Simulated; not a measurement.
Species: H₂ClSi, SMILES `[SiH2]Cl` (charge 0, multiplicity 2), formula H2ClSi.

Task: How many basis functions does frozen-core CCSD(T)/cc-pVTZ // B3LYP-D3(BJ)/def2-TZVP use, how many core orbitals are frozen, and how many electrons are correlated?

Result: 96 basis functions and 10 frozen orbitals, which leaves 13 correlated electrons. Core time is of the order of seconds.
